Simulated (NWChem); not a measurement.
|  | SMILES | formula | geometry optimised at |
|---|---|---|---|
| A | [OH][GaH2] | GaH3O | PBE0/def2-SVP |
| B | [OH][Be][GeH3] | BeGeH4O | PBE0/def2-SVP |
| C | [OH][Mg][GeH3] | MgGeH4O | PBE0/def2-SVP |
| D | [OH][Zn][GeH3] | ZnGeH4O | PBE0/def2-SVP |

**Question.** Rank by vertical ionisation energy (ΔSCF), lowest first, as NWChem gives it at PBE/def2-SVP. Flexible species stand in one conformer each, which need not be the lowest.

**Answer.** C (9.08 eV), D (9.48 eV), B (10.02 eV), A (10.55 eV)
